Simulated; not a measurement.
These are the eigenvalues of the occupied orbitals of an atom or ion with whole-number occupations (hartree). Calculated with a radial shooting solver on a logarithmic mesh with Libxc functionals: scalar-relativistic Kohn-Sham, LB94 model potential, spin-polarised, spherical densities, finite nucleus; Fermi nuclear charge, rms radius of each element as measured or else 0.836 A^(1/3) + 0.57 fm.

| orbital | eigenvalue |
|---|---|
| 1s down | -5818.751 |
| 1s up | -5818.751 |
| 2s down | -1150.973 |
| 2s up | -1150.971 |
| 2p down | -908.7314 |
| 2p up | -908.7292 |
| 3s up | -308.0630 |
| 3s down | -308.0459 |
| 3p up | -242.6453 |
| 3p down | -242.6216 |
| 3d up | -196.3904 |
| 3d down | -196.3745 |
| 4s up | -90.02548 |
| 4s down | -89.97956 |
| 4p up | -68.82030 |
| 4p down | -68.79275 |
| 4d up | -51.20762 |
| 4d down | -51.18343 |
| 4f up | -33.88827 |
| 4f down | -33.85068 |
| 5s up | -27.44991 |
| 5s down | -27.42270 |
| 5p up | -20.43834 |
| 5p down | -20.36850 |
| 5d up | -14.16923 |
| 5d down | -14.06181 |
| 6s up | -9.96264 |
| 6s down | -9.79401 |
| 5f up | -8.24440 |
| 6p up | -7.82888 |
| 6p down | -7.68893 |

Which element is it, and in what charge state? The configuration may be excited. Open shells, if any, are filled with parallel spins first.

Answer. Z = 104, rutherfordium, charge +11: Rf11+ in [Rn] 5f7. The list shows which subshells hold electrons but not how many an open one holds; the 1s level, -5818.8 hartree, gives Z - s = 107.9 by -(Z - s)^2/2, which with screening and relativity narrows Z to a few neighbours, and the depths of the outer levels then fix element, charge and occupations together.

Timing: the run behind this took 0.4 s of wall time on one thread (processor not recorded).
